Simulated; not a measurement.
Xe21+, configuration [Ar] 3d9 4s2 4p3 4d1 (not the ground configuration).

Calculated with a radial shooting solver on a logarithmic mesh with Libxc functionals: Dirac Kohn-Sham, BLYP, spin-unpolarised, spherical densities, point nucleus; open shells are shared between the two j in proportion to 2j + 1.

Energy parts (eV):
part                       energy
total                 -196832.288
kinetic                209508.171
electron-nucleus      -457363.197
Hartree                 55500.908
exchange-correlation    -4478.168

Orbitals (lengths in bohr, moments of r in powers of bohr):
\begin{tabular}{lrrr}
orbital & occ. & eigenvalue (eV) & <1/r> \\ \hline
1s1/2 & 2 & -35014.00 & 58.12 \\
2s1/2 & 2 & -5998.245 & 13.61 \\
2p1/2 & 2 & -5678.029 & 13.59 \\
2p3/2 & 4 & -5352.388 & 12.49 \\
3s1/2 & 2 & -1699.688 & 4.949 \\
3p1/2 & 2 & -1567.980 & 4.867 \\
3p3/2 & 4 & -1503.503 & 4.595 \\
3d3/2 & 3.6 & -1275.655 & 4.463 \\
3d5/2 & 5.4 & -1261.725 & 4.394 \\
4s1/2 & 2 & -712.8263 & 2.250 \\
4p1/2 & 1 & -661.5078 & 2.182 \\
4p3/2 & 2 & -643.8739 & 2.099 \\
4d3/2 & 0.4 & -558.8738 & 1.975 \\
4d5/2 & 0.6 & -555.2555 & 1.955 \\
5s1/2 & 0 & -391.5022 & 1.249 \\
5p1/2 & 0 & -368.8533 & 1.212 \\
5p3/2 & 0 & -361.9202 & 1.177 \\
\end{tabular}

The highest occupied level is 4d5/2 at -555.26 eV. Summed over all electrons, <r^2> = 4.625 bohr^2, which gives a Langevin (diamagnetic) susceptibility term of -3.66 x 10^-6 cm^3/mol. The density falls to 0.001 e/bohr^3 at r = 1.56 bohr.

Time and hardware: the calculation behind this needed 0.07 s on one thread (processor not recorded).
